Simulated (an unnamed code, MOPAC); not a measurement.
Si14H20 nanodot, neutral singlet in the gas phase. 

Cartesian coordinates (Å):
```xyz
34

Si    -2.0397     0.6770     0.6771
Si    -0.6770    -0.6770     2.0399
Si    -0.6770     2.0397    -0.6771
Si     0.6770    -2.0397     0.6771
Si     0.6770     0.6770    -2.0399
Si     2.0397    -0.6770    -0.6771
Si    -3.4023    -0.6815    -0.6818
Si    -2.0421    -2.0421    -2.0418
Si    -0.6815    -3.4023    -0.6818
Si    -0.6819    -0.6819    -3.4023
Si     0.6819     0.6819     3.4023
Si     0.6815     3.4023     0.6818
Si     2.0421     2.0421     2.0418
Si     3.4023     0.6815     0.6818
H     -2.8967     1.5574     1.5573
H     -1.5573    -1.5573     2.8969
H     -1.5573     2.8967    -1.5573
H      1.5573    -2.8967     1.5573
H      1.5573     1.5573    -2.8969
H      2.8967    -1.5574    -1.5573
H     -4.2857     0.1831    -1.5476
H     -4.2868    -1.5467     0.1823
H     -2.9147    -2.9146    -2.9143
H      0.1830    -4.2857    -1.5477
H     -1.5468    -4.2868     0.1823
H      0.1824    -1.5476    -4.2861
H     -1.5476     0.1824    -4.2861
H     -0.1824     1.5476     4.2861
H      1.5476    -0.1824     4.2861
H     -0.1830     4.2857     1.5477
H      1.5468     4.2868    -0.1823
H      2.9147     2.9146     2.9143
H      4.2857    -0.1831     1.5476
H      4.2868     1.5467    -0.1823
```
Charge 0, spin multiplicity 1.

All levels are single points at this geometry (PBE-D3(BJ)/def2-SVP); Pople sets use spherical d functions. Orbital energies aren't observables, and empty levels follow the basis.

PM3 in MOPAC gives gap (eV) = 6.15.

### Question
Estimate the gap (eV) from each of these levels: PBE-D3(BJ)/def2-SVP in the unnamed code; PBE0-D3(BJ)/def2-SVP in the unnamed code; AM1 in MOPAC; PM6 in MOPAC; PM7 in MOPAC.

### Answer

```json
[
 {"level": "PBE-D3(BJ)/def2-SVP in the unnamed code", "gap (eV)": "4.43"},
 {"level": "PBE0-D3(BJ)/def2-SVP in the unnamed code", "gap (eV)": "6.09"},
 {"level": "AM1 in MOPAC", "gap (eV)": "8.25"},
 {"level": "PM6 in MOPAC", "gap (eV)": "6.79"},
 {"level": "PM7 in MOPAC", "gap (eV)": "9.12"}
]
```
